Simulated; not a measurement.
Born–Oppenheimer molecular dynamics of BF2H3O (7 atoms, charge 0, multiplicity 1). It starts at the highest image of a converged band. Of that band: The profile has 2 maxima (images 2, 7) with wells between them (image 4): this band takes more than one step, which may be the mechanism or a detour left from its start path. Neighbouring images differ by up to 1.2 eV, so the band resolves the path poorly. A vibrational analysis at the climbing image gives one clearly imaginary mode, 974i cm⁻¹: a first-order saddle point.

Computed with RKS PBE-D4/def2-SVP.

```
ensemble                      : NVE (velocity Verlet)
time step                     : 0.5 fs
steps asked                   : 200
starting velocities drawn for : 300 K
seed                          : 9121
```

Frames 1 fs apart, positions in Å, forces in eV/Å.

Velocities at 40 fs (Å/ps):

```
B 2.56 8.35 -12.34
F -0.72 -1.64 12.66
O -8.05 -2.48 -3.91
H -4.38 18.79 20.21
F 6.88 -0.70 -3.21
H 1.94 -5.57 -42.55
H -13.28 -19.43 38.61
```

```xyz
7
Properties=species:S:1:pos:R:3:forces:R:3 time_fs=40 energy_less_start_eV=-0.467 T=1024
B 0.160 0.467 -0.403 -1.32 0.80 0.36
F -0.100 -0.068 1.917 0.15 -0.75 -0.32
O 1.307 -0.166 -0.577 1.46 -1.05 -0.07
H 1.148 -1.139 -0.542 0.18 0.39 -0.18
F -0.979 -0.245 -0.477 -0.36 0.15 -0.20
H 0.134 1.687 -0.260 -0.02 -0.29 -0.16
H -0.189 0.621 2.518 -0.08 0.76 0.57
7
Properties=species:S:1:pos:R:3:forces:R:3 time_fs=41 energy_less_start_eV=-0.461 T=1013
B 0.162 0.476 -0.415 -1.46 0.43 0.24
F -0.101 -0.070 1.929 0.10 -0.30 0.02
O 1.299 -0.169 -0.581 1.86 -0.12 -0.09
H 1.144 -1.119 -0.522 0.02 -0.62 -0.14
F -0.973 -0.245 -0.480 -0.45 0.20 -0.15
H 0.136 1.680 -0.304 -0.03 0.09 -0.08
H -0.203 0.605 2.559 -0.03 0.31 0.20
7
Properties=species:S:1:pos:R:3:forces:R:3 time_fs=42 energy_less_start_eV=-0.428 T=964
B 0.163 0.485 -0.427 -1.47 -0.02 0.12
F -0.102 -0.071 1.942 0.01 0.27 0.52
O 1.293 -0.172 -0.585 2.13 0.69 -0.12
H 1.141 -1.106 -0.504 -0.12 -1.41 -0.07
F -0.966 -0.246 -0.483 -0.56 0.24 -0.10
H 0.138 1.675 -0.348 -0.05 0.49 -0.02
H -0.216 0.591 2.602 0.06 -0.25 -0.33
7
Properties=species:S:1:pos:R:3:forces:R:3 time_fs=43 energy_less_start_eV=-0.401 T=921
B 0.162 0.494 -0.439 -1.36 -0.45 0.01
F -0.102 -0.073 1.955 -0.08 0.65 0.90
O 1.288 -0.174 -0.589 2.21 0.82 -0.11
H 1.136 -1.105 -0.487 -0.16 -1.45 -0.03
F -0.960 -0.246 -0.487 -0.69 0.27 -0.05
H 0.139 1.674 -0.392 -0.06 0.77 0.02
H -0.230 0.576 2.642 0.14 -0.62 -0.74
7
Properties=species:S:1:pos:R:3:forces:R:3 time_fs=44 energy_less_start_eV=-0.399 T=919
B 0.160 0.503 -0.451 -1.17 -0.74 -0.10
F -0.103 -0.075 1.968 -0.11 0.72 0.98
O 1.284 -0.176 -0.593 2.11 0.24 0.01
H 1.130 -1.118 -0.470 -0.09 -0.69 -0.09
F -0.954 -0.247 -0.490 -0.84 0.31 0.00
H 0.139 1.680 -0.436 -0.07 0.85 0.04
H -0.242 0.554 2.675 0.17 -0.68 -0.85
7
Properties=species:S:1:pos:R:3:forces:R:3 time_fs=45 energy_less_start_eV=-0.404 T=925
B 0.158 0.511 -0.463 -0.89 -0.81 -0.20
F -0.104 -0.076 1.982 -0.07 0.47 0.71
O 1.281 -0.178 -0.597 1.90 -0.55 0.18
H 1.123 -1.137 -0.454 0.02 0.32 -0.21
F -0.948 -0.247 -0.494 -1.01 0.33 0.05
H 0.139 1.694 -0.480 -0.07 0.67 0.06
H -0.252 0.527 2.699 0.12 -0.44 -0.60
7
Properties=species:S:1:pos:R:3:forces:R:3 time_fs=46 energy_less_start_eV=-0.393 T=908
B 0.154 0.518 -0.475 -0.55 -0.71 -0.30
F -0.104 -0.077 1.996 0.04 0.02 0.15
O 1.280 -0.180 -0.601 1.65 -1.04 0.35
H 1.117 -1.153 -0.439 0.10 1.07 -0.33
F -0.943 -0.247 -0.497 -1.18 0.34 0.09
H 0.138 1.715 -0.523 -0.07 0.30 0.10
H -0.261 0.495 2.719 0.01 0.02 -0.06
7
Properties=species:S:1:pos:R:3:forces:R:3 time_fs=47 energy_less_start_eV=-0.370 T=873
B 0.150 0.525 -0.487 -0.17 -0.53 -0.41
F -0.105 -0.078 2.010 0.18 -0.43 -0.47
O 1.279 -0.183 -0.605 1.40 -1.06 0.45
H 1.111 -1.159 -0.428 0.13 1.34 -0.38
F -0.939 -0.247 -0.500 -1.34 0.34 0.12
H 0.137 1.738 -0.565 -0.07 -0.13 0.15
H -0.271 0.463 2.737 -0.13 0.47 0.54
7
Properties=species:S:1:pos:R:3:forces:R:3 time_fs=48 energy_less_start_eV=-0.354 T=848
B 0.145 0.531 -0.500 0.23 -0.37 -0.52
F -0.106 -0.079 2.024 0.25 -0.59 -0.77
O 1.280 -0.186 -0.608 1.18 -0.57 0.45
H 1.107 -1.153 -0.421 0.09 1.09 -0.34
F -0.935 -0.246 -0.504 -1.47 0.33 0.15
H 0.134 1.760 -0.606 -0.07 -0.53 0.21
H -0.281 0.436 2.761 -0.20 0.63 0.82
7
Properties=species:S:1:pos:R:3:forces:R:3 time_fs=49 energy_less_start_eV=-0.348 T=838
B 0.141 0.537 -0.513 0.61 -0.30 -0.61
F -0.106 -0.080 2.038 0.19 -0.37 -0.51
O 1.281 -0.190 -0.612 1.02 0.36 0.34
H 1.103 -1.137 -0.416 -0.02 0.37 -0.20
F -0.932 -0.246 -0.507 -1.57 0.33 0.16
H 0.132 1.778 -0.644 -0.08 -0.81 0.27
H -0.293 0.415 2.792 -0.14 0.42 0.55
7
Properties=species:S:1:pos:R:3:forces:R:3 time_fs=50 energy_less_start_eV=-0.328 T=808
B 0.138 0.542 -0.527 0.93 -0.36 -0.67
F -0.107 -0.082 2.051 0.03 0.04 0.10
O 1.283 -0.193 -0.615 0.91 1.51 0.15
H 1.099 -1.117 -0.414 -0.18 -0.60 0.01
F -0.930 -0.245 -0.510 -1.63 0.33 0.17
H 0.128 1.787 -0.680 -0.08 -0.93 0.31
H -0.307 0.397 2.829 0.02 0.01 -0.08
7
Properties=species:S:1:pos:R:3:forces:R:3 time_fs=51 energy_less_start_eV=-0.297 T=761
B 0.135 0.547 -0.541 1.18 -0.56 -0.69
F -0.107 -0.084 2.064 -0.13 0.38 0.67
O 1.285 -0.196 -0.618 0.80 2.38 -0.01
H 1.093 -1.102 -0.411 -0.31 -1.32 0.18
F -0.929 -0.244 -0.513 -1.64 0.35 0.18
H 0.123 1.788 -0.714 -0.07 -0.90 0.33
H -0.320 0.380 2.865 0.17 -0.34 -0.67
```

Of the whole run (100 fs, mean temperature of the second half 809 K): The conserved energy stayed within 0.15 meV per atom of its start (net change 0.059 meV per atom), so the integration is sound. The kinetic energy rose, since the run started high on the potential surface and went downhill. It ends in pieces (BFH2O + FH), so much of that is their flight and rotation, not heat. A run of 0.1 ps of so small a system gives no equilibrium averages. The orbitals stay closed-shell, which can raise the energy where a bond breaks towards radicals; this wasn't checked here.

Time of the run: 4.9 min on 1 thread of Arm Neoverse V1 (shared host), peak memory 0.11 GiB.
